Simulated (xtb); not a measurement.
HO$_{2}$ (SMILES [O-]O), charge -1, singlet, at a GFN2-xTB geometry.

Input for xtb:
```
$ xtb mol.xyz --gfn 1 --chrg -1 --alpb chcl3 --json

# file mol.xyz
3

O      0.05490534     0.78093785    -0.03251581
O      0.03987144    -0.67586595    -0.02806914
H     -0.75821429    -0.84057518     0.48467963
```

Question: What does this run give for the HOMO-LUMO gap, partial charges in atom order?

Answer: 
```
Property                                             Value
-----------------------------  ---------------------------
HOMO-LUMO gap                                      6.56 eV
partial charges in atom order  O1 -0.78, O2 -0.51, H3 0.29
```
